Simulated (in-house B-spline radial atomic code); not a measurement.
# At VII (At6+): [Xe] 4f14 (5d3/2)3 (5d5/2)5 6s2 6p1 (with a hole in an inner shell)

Level of theory: Dirac-Hartree-Fock, average of the jj configuration, Fermi nucleus of rms radius 5.53912 fm; calculated with a radial B-spline atomic code at the basis-set limit.

Z_r = [3n² - l(l+1)]/(2<r>); Z_e = n√(-2ε); the last column is Slater's effective charge. Values are occupation-weighted means over j. An effective charge above Z reflects the relativistic contraction of the inner shells.

| shell | electrons | ε (eV) | <r> (bohr) | Z_r | Z_e | Slater |
| --- | --- | --- | --- | --- | --- | --- |
| 1s | 2 | -96470 | 0.01529 | 98.11 | 84.20 | 84.70 |
| 2s | 2 | -17715 | 0.06356 | 94.40 | 72.17 | 80.85 |
| 2p | 6 | -15273 | 0.0582 | 85.91 | 67.01 | 80.85 |
| 3s | 2 | -4461.8 | 0.1651 | 81.79 | 54.33 | 73.75 |
| 3p | 6 | -3747.7 | 0.1671 | 74.81 | 49.79 | 73.75 |
| 3d | 10 | -2963.5 | 0.1529 | 68.66 | 44.28 | 63.85 |
| 4s | 2 | -1156.8 | 0.3628 | 66.16 | 36.88 | 57.25 |
| 4p | 6 | -915.93 | 0.3856 | 59.65 | 32.82 | 57.25 |
| 4d | 10 | -620.91 | 0.4055 | 51.79 | 27.02 | 45.85 |
| 4f | 14 | -307.42 | 0.4159 | 43.28 | 19.01 | 34.45 |
| 5s | 2 | -294.26 | 0.7889 | 47.53 | 23.25 | 27.35 |
| 5p | 6 | -219.59 | 0.883 | 41.34 | 20.09 | 27.35 |
| 5d | 8 | -128.05 | 1.065 | 32.40 | 15.34 | 14.55 |
| 6s | 2 | -90.634 | 1.712 | 31.54 | 15.49 | 10.70 |
| 6p | 1 | -73.059 | 1.974 | 26.84 | 13.90 | 10.70 |

The least bound orbital is 6p3/2 at -71.06 eV, and it is also the most diffuse (<r> = 2.023 bohr). The part-filled 5d shell lies below the filled 6s shell in orbital energy.

For the 1s electron the small component carries 10.6 % of the norm, the zero-frequency Breit interaction raises the level by 388.3 eV, self-energy by 255.9 eV, and vacuum polarisation lowers it by 57.18 eV.

The run behind this took 1.5 s of wall time on one thread (processor not recorded).
